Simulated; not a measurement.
Results of a calculation; reference values are marked as such.
Polarisability of the americium ion Am+, [Rn] 5f7 7s1, at imaginary frequency. Code: a radial shooting solver on a logarithmic mesh with Libxc functionals. Model: scalar-relativistic Kohn-Sham, LDA (Slater exchange, Perdew-Wang correlation), spin-polarised, spherical densities, finite nucleus; open shells are filled with parallel spins first (spin-orbit coupling, left out, can overturn this in heavy ions); Fermi nuclear charge, rms radius 5.9048 fm. Response by self-consistent Sternheimer equations with the Hartree and adiabatic LDA kernel, the relativistic mass of each level held fixed and spin-orbit coupling left out.

w (hartree)  alpha1(iw) (bohr^3)
0.00266                    56.36
0.0143                     56.00
0.0360                     54.13
0.0697                     48.95
0.118                      39.89
0.186                      29.34
0.280                      20.50
0.413                      14.38
0.605                      10.25
0.892                      7.205
1.35                       4.747
2.12                       2.790
3.59                       1.385
6.94                      0.5188
17.5                      0.1156

Static values: alpha1 = 56.37 bohr^3 (8.353 angstrom^3; uncoupled 104.5).

Run time: the calculation behind this took 2.1 s of wall time on one thread (processor not recorded).
